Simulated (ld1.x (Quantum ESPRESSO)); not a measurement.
## PBE TM dataset for tantalum, scalar-relativistic all-electron reference.

```
Element                 : tantalum
Generator               : ld1.x (Quantum ESPRESSO) 7.5
Type                    : norm-conserving Troullier–Martins (Kleinman–Bylander form)
Functional              : PBE
Relativity              : scalar-relativistic
Frozen core             : [Kr] 4d10 4f14
Valence charge          : 13
Reference configuration : 5s2 5p6 5d3 6s1 6p0 (charge +1)
Partial waves           : 5s (bound): rc 1.50 bohr; 5p (bound): rc 1.75 bohr; 5d (bound): rc 2.40 bohr
Local potential         : all-electron potential smoothed inside 1.95 bohr (lloc = -1)
Core correction         : a·sin(br)/r model core inside 1.30 bohr
```

Occupied shells without a wave of their own: 6s. They enter only through the test configuration that unscreens the potential, and ld1.x also counts them in the model core charge.

All-electron outer shells of the reference configuration (PBE, scalar-relativistic, ld1.x):

```
shell  level (eV)  outermost node (bohr)  outermost maximum (bohr)
   5s      -80.21                   0.54                      0.98
   5p      -46.62                   0.58                      1.13
   4f      -31.91                      –                      0.44
   6s      -11.62                   1.32                      2.68
   5d      -10.49                   0.65                      1.56
   6p       -6.61                   1.58                      3.48
```

Calculated quality:

```json
{
 "Cutoffs needed": "70 Ry and 110 Ry (the cutoffs (Ry, on a coarse ladder) from which the occupation-weighted sum of valence levels, in a spherical-Bessel basis at the reference potential, stays within 10 and 1 mRy of its value at 400 Ry)",
 "Ghost test": "ghost state, extra bound levels that the all-electron valence spectrum of the same l lacks: s at -1762.2 eV; a true bound ghost makes a file unfit for plane-wave use (spherical-Bessel basis up to 400 Ry, 20 bohr box)",
 "Largest excitation error": "+1635 meV (all-electron minus pseudo) for 5s2 5p6 5d3 6s0 6p2, out of 7 test configurations"
}
```

Note: ghost state, extra bound levels that the all-electron valence spectrum of the same l lacks: s at -1762.2 eV. A true bound ghost makes a file unfit for plane-wave use. The potential misses its own reference levels by up to 0.9 eV. ld1.x takes every shell without a wave as core, so the model core holds the 6s electrons as well and exchange and correlation see them twice. This cancels in the reference configuration, but the file is broken for other ones, and its errors say nothing about a proper core correction.

Generation and tests took about 4.5 s on one core of a shared server CPU.
